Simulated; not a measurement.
The cluster B₇C₂⁻, relaxed as a singlet with RKS B3LYP-D4/def2-SVPD, starting from the GFN1-xTB geometry. Force threshold 0.02 eV/Å.

The structure comes from a short search, and lower isomers may exist.

Start:

```tsv
atom	x (Å)	y (Å)	z (Å)
B1	-1.7416	0.1126	-1.4149
B2	1.4603	-0.9760	0.3826
B3	-0.3354	0.0467	-0.2512
B4	-0.4654	1.3485	0.8237
B5	-1.5769	1.2102	-0.2728
B6	-0.6336	-1.0761	-1.5308
B7	0.8571	0.7808	1.4595
C8	1.9132	-0.1872	1.4961
C9	0.5223	-1.2595	-0.6922
```

Problem. Estimate the energy that the relaxation releases and the steps that it takes.

Solution. 0.41 eV, in 9 steps; 24 s on 4 threads of Arm Neoverse V2 on a shared host. No frequencies were taken in this run, so the end may be a saddle point.

Problem. Does the start keep its bonding and symmetry?

Solution. Bonds formed: B2–B7 (atoms count from 1). The end is the same structure that another start reached, the lowest one found. Point group Cs at the start, Cs at the end, both within 0.05 Å.

Problem. Predict the relaxed structure.

Solution. 
```xyz
9

B    -1.6987    0.1062   -1.3837
B     1.3799   -0.8564    0.4224
B    -0.4033    0.0363   -0.3181
B    -0.4627    1.3306    0.8090
B    -1.5785    1.2147   -0.2690
B    -0.6220   -1.0782   -1.5241
B     0.8869    0.6914    1.4028
C     1.9884   -0.2042    1.5462
C     0.5099   -1.2405   -0.6854
```
Bond lengths: 9 × B–B 1.56 to 1.90 Å; 5 × B–C 1.42 to 1.61 Å.
